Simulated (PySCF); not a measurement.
## Finite-field polarisability of C⁺ (carbon, charge +1)

[He] 2s2 2p1, 2P determinant. All numbers are calculated (PySCF 2.14, the spin-free X2C one-electron Hamiltonian (Gaussian nucleus), in x2c-QZVPPall with one added diffuse shell each of s, p, d, f type (8s5p4d3f1g, 73 functions)). Frozen: 1s2. Energy changes in a uniform field (μhartree):

```csv
axis,F (au),HF,MP2,CCSD,CCSD(T)
x,0.0056,-99.865,-89.146,-88.846,-88.854
x,0.0112,-399.446,-356.796,-355.453,-355.480
y,0.0057,-99.849,-94.581,-91.473,-91.437
y,0.0114,-399.460,-378.417,-365.998,-365.855
```

By symmetry the remaining axis equals x.

Q: Derive α along x at CCSD(T) from the two fields.

A: With ΔE = −αF²/2 − γF⁴/24, α = −(16 ΔE(F) − ΔE(2F))/(6F²) = 5.666 bohr³.

Q: And the mean polarisability at each level?

A: The components xx, yy, zz at CCSD(T) are 5.666, 5.628, 5.666, the third axis being equal by symmetry to one of the two computed. Means: HF 6.295, MP2 5.730, CCSD 5.654, CCSD(T) 5.654 bohr³.
